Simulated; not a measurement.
Values are calculated unless marked as measured or tabulated.
Es+, configuration [Rn] 5f11 6d1 (not the ground configuration).

Code: a radial shooting solver on a logarithmic mesh with Libxc functionals. Model: Dirac Kohn-Sham, BLYP, spin-unpolarised, spherical densities, point nucleus; open shells fill j = l - 1/2 first.

Energy parts (eV):
total: -925411.39
kinetic: 1191125.81
electron-nucleus: -2442322.73
Hartree: 340806.36
exchange-correlation: -15020.83

Orbitals (lengths in bohr, moments of r in powers of bohr; <r^-3> diverges for s and p1/2):
orbital,occ.,eigenvalue (eV),<r^2>,<r^-3>
1s1/2,2,-138988.1,0.0002104,-
2s1/2,2,-26710.47,0.003062,-
2p1/2,2,-25800.69,0.002075,-
2p3/2,4,-20241.67,0.003233,46290
3s1/2,2,-6898.380,0.01990,-
3p1/2,2,-6487.676,0.01775,-
3p3/2,4,-5182.030,0.02379,11860
3d3/2,4,-4556.784,0.01768,2127
3d5/2,6,-4304.460,0.01926,1562
4s1/2,2,-1832.823,0.09093,-
4p1/2,2,-1644.431,0.08994,-
4p3/2,4,-1291.607,0.1159,3259
4d3/2,4,-999.8484,0.1131,557.5
4d5/2,6,-936.9942,0.1210,397.3
4f5/2,6,-552.5037,0.1101,102.5
4f7/2,8,-535.1606,0.1138,94.93
5s1/2,2,-422.6998,0.3735,-
5p1/2,2,-345.7724,0.3994,-
5p3/2,4,-255.1503,0.5154,831.9
5d3/2,4,-144.0506,0.6269,121.5
5d5/2,6,-130.6471,0.6751,84.85
5f5/2,6,-10.6922,1.643,11.12
5f7/2,5,-8.9206,1.822,9.838
6s1/2,2,-63.1863,1.834,-
6p1/2,2,-40.6351,2.321,-
6p3/2,4,-26.9609,3.371,114.3
6d3/2,1,-6.0816,11.25,5.173
6d5/2,0,-5.5515,13.04,3.186

The highest occupied level is 6d3/2 at -6.082 eV. The density falls to 0.001 e/bohr^3 at r = 4.15 bohr.

Run time: the run behind this took 0.27 s on one thread (processor not recorded).
